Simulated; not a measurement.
Two structures of C2H10OSi, singlet, reached by relaxing down either side of one saddle point (PBE0-D4/def2-TZVP). Energies are electronic, without zero-point energy. Program: an electronic-structure code. Basis: def2-TZVPP and def2-QZVPP. Cores are frozen in the correlated methods. Extrapolation: Hartree–Fock as exp(−7.88 √X), correlation as X^−2.97. First:

```
atom    x (Å)    y (Å)    z (Å)
 Si1  -1.6108   0.2609   0.1358
  O2  -0.8212   1.6250   0.6346
  H3  -1.4967   0.2690  -1.3430
  H4  -3.0511   0.3329   0.5195
  C5  -0.8706  -1.2945   0.8437
  H6   1.5526   1.0603  -0.5191
  C7   2.1867   0.3579  -1.0594
  H8  -0.9273   1.8895   1.5487
  H9  -1.3963  -2.1725   0.4572
 H10   0.1842  -1.3815   0.5736
 H11  -0.9485  -1.3138   1.9340
 H12   1.5774  -0.2254  -1.7502
 H13   2.6782  -0.3121  -0.3534
 H14   2.9431   0.9047  -1.6219
```

Second:

Si1  (-0.627, -0.269, -0.797)
O2  (0.280, 1.640, 1.939)
H3  (-1.378, -0.808, -1.967)
H4  (-1.338, 0.989, -0.397)
C5  (-0.680, -1.479, 0.625)
H6  (0.657, 2.520, 2.007)
C7  (1.124, 0.154, -1.293)
H8  (-0.434, 1.721, 1.298)
H9  (-1.708, -1.714, 0.907)
H10  (-0.182, -2.414, 0.355)
H11  (-0.171, -1.057, 1.495)
H12  (1.661, -0.740, -1.620)
H13  (1.656, 0.582, -0.440)
H14  (1.142, 0.877, -2.112)
(Å)

(1) Which bonds change from the first to the second?

(2) Give the saddle point's structure and its height above each. (Judge from chemistry; the value comes from the calculation.)

No T1 diagnostic of these runs exceeds 0.011.

Results:

(1) CH₆OSi ([CH3][SiH2][OH]) + CH₄ → C₂H₈Si (C[SiH2]C) + H₂O; bonds formed: Si1–C7, O2–H6; bonds broken: Si1–O2, H6–C7.

(2) By the calculation: 303.6 kJ/mol above the first and 213.8 kJ/mol above the second (CCSD(T) at an estimated basis limit (MP2 extrapolated from triple and quadruple zeta, plus CCSD(T) − MP2 in triple zeta)).
| atom | x (Å) | y (Å) | z (Å) |
| --- | --- | --- | --- |
| Si1 | -0.8035 | 0.2023 | -0.3156 |
| O2 | -0.1766 | 1.7015 | 0.6309 |
| H3 | -0.9711 | 0.0796 | -1.7924 |
| H4 | -2.2006 | 0.6592 | 0.0462 |
| C5 | -0.6762 | -1.3990 | 0.6517 |
| H6 | 0.7457 | 1.2022 | 0.2911 |
| C7 | 1.3562 | 0.3124 | -0.7801 |
| H8 | -0.4068 | 1.7767 | 1.5656 |
| H9 | -1.6439 | -1.9065 | 0.6484 |
| H10 | 0.0844 | -2.0780 | 0.2651 |
| H11 | -0.4300 | -1.1877 | 1.6975 |
| H12 | 1.3596 | -0.7197 | -1.1327 |
| H13 | 2.2450 | 0.3935 | -0.1336 |
| H14 | 1.5176 | 0.9639 | -1.6420 |

Labels in which every atom is bracketed show which atoms are joined, not bond orders.

For scale, one of the runs: CCSD(T)/def2-TZVPP, 275 basis functions, launched by `dft run in.yaml --threads 8 --pin off --events-out ev --progress --plain --max-ram 19148MiB`. Hardware: 8 CPU threads of an Arm Neoverse V1, shared host. Wall time 110 s; peak host memory 7.6 GiB.
